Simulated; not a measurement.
Results of a calculation; reference values are marked as such.
Np LXXVII, 17 electrons, occupied as [Ne] 3s2 3p5.

Code: a radial shooting solver on a logarithmic mesh with Libxc functionals. Model: Dirac Kohn-Sham, LB94 model potential, spin-unpolarised, spherical densities, finite nucleus; open shells fill j = l - 1/2 first; Fermi nuclear charge, rms radius 5.7436 fm.

Energy parts (Ry):
part                    energy
kinetic             55922.8463
electron-nucleus  -102367.4710
Hartree              3793.4772
(The LB94 potential has no energy functional, so no total or exchange-correlation energy is given.)

Orbitals (lengths in bohr, moments of r in powers of bohr):
1s1/2: occ. 2; eigenvalue (Ry) -9258.238; <r^4> 1.841e-07
2s1/2: occ. 2; eigenvalue (Ry) -2134.141; <r^4> 0.00002379
2p1/2: occ. 2; eigenvalue (Ry) -2083.783; <r^4> 0.00001345
2p3/2: occ. 4; eigenvalue (Ry) -1780.071; <r^4> 0.00002541
3s1/2: occ. 2; eigenvalue (Ry) -845.3146; <r^4> 0.0006829
3p1/2: occ. 2; eigenvalue (Ry) -826.3271; <r^4> 0.0005559
3p3/2: occ. 3; eigenvalue (Ry) -745.1794; <r^4> 0.0008453
3d3/2: occ. 0; eigenvalue (Ry) -720.8645; <r^4> 0.0004806
3d5/2: occ. 0; eigenvalue (Ry) -703.2188; <r^4> 0.0005422
4s1/2: occ. 0; eigenvalue (Ry) -447.4449; <r^4> 0.007794

The highest occupied level is 3p3/2 at -10138.7 eV. For comparison, the ionisation energy in NIST's Atomic Spectra Database is 10130 eV (theoretical). In exact Kohn-Sham theory the highest level is minus the ionisation energy; the functional's error, spin-orbit coupling or QED terms that a run lacks, the filling of open shells and the uncertainty of a tabulated value can all part the two. Summed over all electrons, <r^2> = 0.1786 bohr^2, which gives a Langevin (diamagnetic) susceptibility term of -0.141 x 10^-6 cm^3/mol.

Beside tabulated values, note that spin-unpolarised runs miss the spin-polarisation part of the exchange energy of open shells.

Timing: the calculation behind this took 0.13 s of wall time on one thread (processor not recorded).
